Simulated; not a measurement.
Reactions of CH5BClFSi (`B[SiH2]C(F)Cl`).

Program: an electronic-structure code. Geometries: PBE0-D4/def2-TZVP. ΔE: electronic, gas phase. CBS: MP2 limit from def2 TZ/QZ plus the TZ coupled-cluster correction, frozen cores. DFT in def2-TZVPP. def2 core potentials past Kr. For As, Sb outer-core shells are correlated without core-valence functions, which leaves a few kJ/mol of doubt a bond. Scalar relativity is left out up to krypton. One conformer a species, not always the lowest. Close contacts that the SMILES don't draw, and that count in the energies: H···B 1.38 Å in `B[SiH2][SbH][CH3]`.

```csv
reaction,ωB97X-V (kJ/mol),MP2/CBS(def2) (kJ/mol)
`B[SiH2]C(F)Cl` + `C[SiH](O)F` → `BO[SiH](C)F` + `FC([SiH3])Cl`,-157,-163
`B[SiH2]C(F)Cl` + `C[AsH][SiH3]` → `B[SiH2][AsH]C` + `FC([SiH3])Cl`,-2,-6
`B[SiH2]C(F)Cl` + `[CH3][SbH][SiH3]` → `B[SiH2][SbH][CH3]` + `FC([SiH3])Cl`,-35,-61
`B[SiH2]C(F)Cl` + `F[Si](F)(F)F` → `F[SiH2]C(F)Cl` + `B[Si](F)(F)F`,16,21
`B[SiH2]C(F)Cl` + `CBS` → `BSBC` + `FC([SiH3])Cl`,-90,-103
```

Question: Give the CCSD(T)/CBS values in the same order. (Estimate.)

Answer: Computed: -158, -5, -47, 23, -94 kJ/mol.

Largest T1 diagnostic: 0.014, for `B[SiH2][SbH][CH3]`.

Wall-clock times of runs on species here (5 to 12 atoms): PBE0-D4/def2-TZVPP single point (13 runs), 0.9 to 4.7 s each; PBE0-D4/def2-TZVP vibrational analysis (10 runs), 24 s to 3.1 min each. They ran on 2 to 4 threads of various AMD EPYC, Arm Neoverse and Intel Xeon processors (where recorded). Some hosts were shared with other jobs. The program was a development build.
